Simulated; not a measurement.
The numbers below are computed, except where a source is named.
Species: Bh2+. Configuration: [Hg] 5f14 6p5 6d4 7s1 6f1 (not the ground configuration). Level of theory: scalar-relativistic Kohn-Sham, r2SCAN, spin-polarised, spherical densities, finite nucleus; open shells are filled with parallel spins first (spin-orbit coupling, left out, can overturn this in heavy ions); meta-GGA in the generalised Kohn-Sham scheme; Fermi nuclear charge, rms radius 5.97 fm (estimated from 0.836 A^(1/3) + 0.57 fm) (a radial shooting solver on a logarithmic mesh with Libxc functionals).

Radial electron density D(r) = 4 pi r^2 rho(r):

| r (bohr) | D(r) (e/bohr) | spin D(r) |
|---|---|---|
| 0.001501 | 77.09 | 0.00324 |
| 0.0021 | 103.1 | 0.00417 |
| 0.002915 | 130.0 | 0.00504 |
| 0.004079 | 153.3 | 0.00577 |
| 0.005663 | 164.4 | 0.00661 |
| 0.007925 | 159.0 | 0.00905 |
| 0.011 | 144.1 | 0.0163 |
| 0.01539 | 143.0 | 0.0323 |
| 0.02137 | 175.6 | 0.0537 |
| 0.0299 | 216.9 | 0.0677 |
| 0.04151 | 207.7 | 0.0809 |
| 0.05809 | 174.7 | 0.156 |
| 0.08064 | 203.9 | 0.220 |
| 0.1128 | 205.4 | 0.0272 |
| 0.1566 | 147.0 | 0.0720 |
| 0.2192 | 166.8 | 0.410 |
| 0.3043 | 121.0 | 0.0207 |
| 0.4258 | 64.28 | 0.651 |
| 0.5911 | 64.00 | 0.441 |
| 0.8271 | 38.24 | 0.346 |
| 1.148 | 19.06 | 2.77 |
| 1.607 | 8.259 | 3.89 |
| 2.23 | 3.048 | 2.53 |
| 3.121 | 0.8541 | 0.836 |
| 4.333 | 0.2812 | 0.281 |
| 6.063 | 0.1446 | 0.145 |
| 8.417 | 0.03654 | 0.0365 |
| 11.78 | 0.002091 | 0.00209 |

D(r) has 5 maxima, at r = 0.00599, 0.0334, 0.0969, 0.230, 0.533 bohr, and minima at 0.0133, 0.0595, 0.166, 0.443 bohr, inside which lie 1.79, 10.60, 30.26, 62.75 electrons.

Cost: the run behind this took 0.18 s on one thread (processor not recorded).
